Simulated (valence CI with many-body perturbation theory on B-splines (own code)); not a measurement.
# No⁶⁹⁺: calculated level list

Computed by valence CI with perturbative core correlation (CI+MBPT): five valence electrons over a frozen Dirac-Fock core [Ar] 3d10, a basis of 9 s, 9 p, 8 d, 6 f, 3 g, 1 h functions for each j, with the one-electron correlation potential Σ1, the two-electron term Σ2, the three-electron term Σ3, Breit, model QED; selected CI, second order for the rest, scaled by the run's own slope (own B-spline code, finite nucleus).

The last digits are not significant, and no measured levels were compared; by estimate large intervals hold to a few tenths of a per cent, small ones and those within an open d or f shell to about a per cent. Among the levels kept, up to 680 cm⁻¹ of a level comes from second order outside the variational space, and about a tenth of that is noise between levels of different J, which matters for small intervals.

Levels 1 to 33 of 33, with energies above the lowest level, (4s^2 4p1/2^2 4p3/2) J=3/2. "Leading %" is the weight of the configuration and term that name the level; weights of strongly mixed levels are sums over their largest components and can fall short, so below about 35 % the name and the second component can differ from the true leading terms, or belong to a minority configuration. In the jj column 3d3/2^4 stands for four electrons in 3d with j = 3/2. Lifetimes count E1, E2, E3, M1 and M2 decay at the calculated energies, and are blank where another channel may lead or the interval is too uncertain; long ones can be off by a factor of two.

```tsv
No.	Configuration	Term	J	E (Ry)	Leading %	Lifetime	Second component	Leading jj
1	4s2 4p3	2P°	3/2	0.000	49		27 % 4s2 4p3 2D°	4s^2 4p1/2^2 4p3/2 (100 %)
2	4s2 4p2 4d	2D	3/2	19.012	43	16.6 ps	32 % 4s2 4p2 4d 4F	4s^2 4p1/2^2 4d3/2 (100 %)
3	4s2 4p2 4d	2D	5/2	27.752	36	812 fs	19 % 4s2 4p2 4d 4D	4s^2 4p1/2^2 4d5/2 (99 %)
4	4s2 4p3	4S°	3/2	39.679	55	696 ps	44 % 4s2 4p3 2D°	4s^2 4p1/2 4p3/2^2 (100 %)
5	4s2 4p3	2D°	5/2	40.261	99	2.07 ns		4s^2 4p1/2 4p3/2^2 (99 %)
6	4s2 4p3	2P°	1/2	41.079	99	1.08 ns		4s^2 4p1/2 4p3/2^2 (99 %)
7	4s2 4p2 4f	2F°	5/2	48.318	42	992 fs	29 % 4s2 4p2 4f 4G°	4s^2 4p1/2^2 4f5/2 (99 %)
8	4s2 4p2 4f	2F°	7/2	51.044	37	1.88 ps	17 % 4s2 4p2 4f 4F°	4s^2 4p1/2^2 4f7/2 (99 %)
9	4s 4p4	4P	5/2	53.023	67	518 fs	30 % 4s 4p4 2D	4s 4p1/2^2 4p3/2^2 (97 %)
10	4s 4p4	2S	1/2	54.808	62	211 fs	23 % 4s 4p4 4P	4s 4p1/2^2 4p3/2^2 (94 %)
11	4s 4p4	2P	3/2	54.937	46	114 fs	31 % 4s 4p4 2D	4s 4p1/2^2 4p3/2^2 (89 %)
12	4s2 4p2 4d	4F	5/2	58.542	46	22.8 ps	44 % 4s2 4p2 4d 2F	4s^2 4p1/2 4p3/2 4d3/2 (99 %)
13	4s2 4p2 4d	4F	3/2	58.659	40	1.12 ps	26 % 4s2 4p2 4d 4D	4s^2 4p1/2 4p3/2 4d3/2 (98 %)
14	4s2 4p2 4d	4D	1/2	58.660	80	23.4 ps	13 % 4s2 4p2 4d 2P	4s^2 4p1/2 4p3/2 4d3/2 (99 %)
15	4s2 4p2 4d	2G	7/2	59.185	56	95.3 ps	25 % 4s2 4p2 4d 2F	4s^2 4p1/2 4p3/2 4d3/2 (99 %)
16	4s2 4p2 4d	2D	5/2	60.917	38	57.4 fs	24 % 4s2 4p2 4d 2F	4s^2 4p1/2 4p3/2 4d3/2 (98 %)
17	4s2 4p2 4d	2D	3/2	61.206	35	39.2 fs	26 % 4s2 4p2 4d 2P	4s^2 4p1/2 4p3/2 4d3/2 (91 %)
18	4s2 4p2 4d	2P	1/2	61.285	39	49.7 fs	33 % 4s2 4p2 4d 4P	4s^2 4p1/2 4p3/2 4d3/2 (95 %)
19	4s2 4p2 4d	4D	7/2	66.375	48	261 ps	36 % 4s2 4p2 4d 4F	4s^2 4p1/2 4p3/2 4d5/2 (100 %)
20	4s2 4p2 4d	2G	9/2	67.066	65	3.86 ns	35 % 4s2 4p2 4d 4F	4s^2 4p1/2 4p3/2 4d5/2 (100 %)
21	4s2 4p2 4d	2P	3/2	67.211	48	1.08 ps	23 % 4s2 4p2 4d 4P	4s^2 4p1/2 4p3/2 4d5/2 (99 %)
22	4s2 4p2 4d	2F	5/2	67.434	39	1.14 ps	26 % 4s2 4p2 4d 2D	4s^2 4p1/2 4p3/2 4d5/2 (99 %)
23	4s2 4p2 4d	4P	5/2	68.488	41	360 fs	37 % 4s2 4p2 4d 2D	4s^2 4p1/2 4p3/2 4d5/2 (98 %)
24	4s2 4p2 4d	2F	7/2	68.694	67	446 fs	17 % 4s2 4p2 4d 4F	4s^2 4p1/2 4p3/2 4d5/2 (99 %)
25	4s2 4p2 4d	2D	3/2	68.994	60	660 fs	22 % 4s2 4p2 4d 2P	4s^2 4p1/2 4p3/2 4d5/2 (99 %)
26	4s2 4p2 4d	2P	1/2	69.138	55	537 fs	38 % 4s2 4p2 4d 2S	4s^2 4p1/2 4p3/2 4d5/2 (98 %)
27	4s 4p3 4d	4D°	5/2	71.803	29	6.64 ps	17 % 4s 4p3 4d 6D°	4s 4p1/2^2 4p3/2 4d3/2 (98 %)
28	4s 4p3 4d	4D°	3/2	71.866	29	2.18 ps	20 % 4s 4p3 4d 6D°	4s 4p1/2^2 4p3/2 4d3/2 (98 %)
29	4s 4p3 4d	4P°	1/2	71.911	48	8.66 ps	25 % 4s 4p3 4d 6D°	4s 4p1/2^2 4p3/2 4d3/2 (98 %)
30	4s 4p3 4d	2F°	7/2	72.444	25	6.49 ps	22 % 4s 4p3 4d 4F°	4s 4p1/2^2 4p3/2 4d3/2 (97 %)
31	4s 4p3 4d	2D°	3/2	73.513	34	207 fs	14 % 4s 4p3 4d 4D°	4s 4p1/2^2 4p3/2 4d3/2 (92 %)
32	4s 4p3 4d	2F°	5/2	74.066	35	104 fs	21 % 4s 4p3 4d 4G°	4s 4p1/2^2 4p3/2 4d3/2 (95 %)
33	4s 4p3 4d	4D°	1/2	74.146	45	128 fs	30 % 4s 4p3 4d 2P°	4s 4p1/2^2 4p3/2 4d3/2 (95 %)
```

The ionisation energy to 4s2 4p2 3P_0 of the next ion comes out as 5113 eV (NIST: 5110 ± 50 eV (theoretical)). All 33 levels together are meant to be complete up to 76.453 Ry.

The run behind this took 71 s (wall time) on one thread of Arm Neoverse V1. The host was shared with other jobs.
